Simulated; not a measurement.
Isoelectronic series with 69 electrons, all held in the configuration [Xe] 4f14 5d1, which need not be the ground one along the series. Method: scalar-relativistic Kohn-Sham, PBEsol, spin-polarised, spherical densities, point nucleus; open shells are filled with parallel spins first (spin-orbit coupling, left out, can overturn this in heavy ions); computed with a radial shooting solver on a logarithmic mesh with Libxc functionals. Total energies (hartree) and mean radii <r> (bohr) (* marks an orbital that is empty in some or all of the ions):

ion	E (hartree)	6s up*	5d down*	5d up	4f down
Re6+	-16679.6163	2.165	1.470	1.471	0.5741
Hg11+	-19583.1273	1.657	1.126	1.127	0.4750
At16+	-22778.6158	1.364	0.9335	0.9337	0.4103
Th21+	-26283.2086	1.165	0.8038	0.8039	0.3631
Am26+	-30118.7327	1.018	0.7085	0.7087	0.3267
Fm31+	-34313.2924	0.9032	0.6348	0.6349	0.2974
Db36+	-38904.0225	0.8099	0.5757	0.5758	0.2732
Ds41+	-43941.9283	0.7319	0.5270	0.5270	0.2528
Mc46+	-49501.0155	0.6648	0.4860	0.4861	0.2353

Time and hardware: 9 timed runs behind this took 0.3 to 0.31 s of wall time each (median 0.3 s), on one thread (processor not recorded).
